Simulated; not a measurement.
Results of a calculation; reference values are marked as such.
Pa+, 90 electrons, occupied as [Rn] 5f2 7s2 (the NIST ground configuration). Level of theory: Dirac Kohn-Sham, PBE, spin-unpolarised, spherical densities, finite nucleus; open shells are shared between the two j in proportion to 2j + 1; Fermi nuclear charge, rms radius 5.6995 fm (a radial shooting solver on a logarithmic mesh with Libxc functionals).

Normalised radial functions P(r) = r R(r) (large component), r in bohr:

```
   r/bohr * 6p3/2, o 6d3/2, + 6d5/2 (the largest magnitude, 0.854, reaches the edge; | marks zero, & curves that meet)
  0.00315                             &
 0.003697                             &
 0.004338                             &
  0.00505                             &*
 0.005927                             &*
 0.006955                             &*
 0.008162                             &*
 0.009578                             & *
  0.01115                             & *
  0.01309                             &  *
  0.01536                             &  *
  0.01802                             &   *
  0.02115                             +o  *
  0.02462                             |&   *
  0.02889                             |&   *
   0.0339                             |+o  *
  0.03978                             | & *
  0.04669                             | +&
  0.05435                             | *&
  0.06378                             *  +o
  0.07485                          *  |   &
  0.08784                        *    |   &
   0.1031                       *     |   &
    0.121                      *      |  &
   0.1408                        *    |o+
   0.1653                           *o+
   0.1939                          &  |  *
   0.2276                        &    |      *
   0.2671                       &     |        *
   0.3109                        &    |        *
   0.3648                          &  |    *
   0.4282                           * +o
   0.5024                    *        |   +o
   0.5896               *             |      +o
   0.6864               *             |        +o
   0.8055                    *        |       o+
   0.9453                             |*   &
    1.109                            o+          *
    1.302                      o+     |                    *
    1.515                o+           |                         *
    1.778           o +               |                          *
    2.087         o+                  |                       *
    2.449        o+                   |                  *
    2.874          &                  |            *
    3.373            +o               |       *
    3.926               +o            |   *
    4.608                   +o        | *
    5.407                      +o     |*
    6.345                         +o  *
    7.446                           & *
    8.669                            &*
    10.17                             &
    11.94                             &
```

6p3/2: eigenvalue -27.457 eV, 4 radial nodes at r = 0.0631, 0.177, 0.409, 0.934 bohr, <r> = 1.92 bohr, 90 % of the charge inside 2.77 bohr. 6d3/2 (empty): eigenvalue -8.980 eV, 3 radial nodes at r = 0.154, 0.416, 1.08 bohr, <r> = 2.87 bohr, 90 % of the charge inside 4.35 bohr. 6d5/2 (empty): eigenvalue -8.392 eV, 3 radial nodes at r = 0.160, 0.428, 1.12 bohr, <r> = 3.00 bohr, 90 % of the charge inside 4.55 bohr.

Run time: the run behind this took 0.16 s of wall time on one thread (processor not recorded).
